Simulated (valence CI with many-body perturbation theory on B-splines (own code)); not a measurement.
**Questions on Fm⁸⁵⁺**

Level of theory: relativistic CI+MBPT: five valence electrons over a frozen Dirac-Fock core [Ne], radial functions for each j: 9 s, 9 p, 8 d, 6 f, 3 g, 1 h, with the one-electron correlation potential Σ1, the two-electron term Σ2, the three-electron term Σ3, Breit, model QED; selected CI, second order for the rest (own B-spline code, finite nucleus).

The last digits are not significant, and no measured levels were compared; by estimate large intervals hold to a few tenths of a per cent, small ones and those within an open d or f shell to about a per cent. Among the levels kept, up to 620 cm⁻¹ of a level comes from second order outside the variational space, and about a tenth of that is noise between levels of different J, which matters for small intervals.

Levels are named by their leading jj configuration (3d3/2^4 stands for four electrons in 3d with j = 3/2), which in mixed levels can hold well under half, so a name can repeat and another be missing.

Rates and lifetimes use the calculated energies. Strong lines usually hold to 10 to 20 %, long lifetimes can be off by a factor of two.

**Question.** What is the ground level?

**Answer.** (3s^2 3p1/2^2 3p3/2) J=3/2, composition 49 % 3s²3p³ ²P° + 28 % 3s²3p³ ²D° + 23 % 3s²3p³ ⁴S°, g = 1.314.

**Question.** Where does the other parity begin?

**Answer.** At (3s^2 3p1/2^2 3d3/2) J=3/2, 2744.0 × 10³ cm⁻¹.

**Question.** Among levels below 21849 × 10³ cm⁻¹, which E1 lines absorb most strongly from the ground level?

**Answer.** to (3s^2 3p1/2 3p3/2 3d3/2) J=3/2 at 0.6187 nm, f = 0.643; to (3s^2 3p1/2 3p3/2 3d3/2) J=5/2 at 0.6277 nm, f = 0.440; to (3s^2 3p1/2 3p3/2 3d3/2) J=1/2 at 0.6208 nm, f = 0.215.

**Question.** What is the ionisation energy?

**Answer.** 12396 eV; NIST lists 12390 ± 220 eV (theoretical).

**Question.** Name the longest-lived excited levels whose lifetime is computed, and their main decay.

**Answer.** (3s^2 3p1/2 3p3/2 3d5/2) J=9/2 at 18168 × 10³ cm⁻¹ lives 585 ps, mostly by E2 to (3s^2 3p1/2^2 3d5/2) J=5/2; (3s^2 3p1/2 3p3/2 3d3/2) J=7/2 at 15536 × 10³ cm⁻¹ lives 134 ps, mostly by E1 to (3s^2 3p1/2 3p3/2^2) J=5/2.

Run time: the calculation behind this needed 5 min on one thread of Arm Neoverse N1. The host was shared with other jobs.
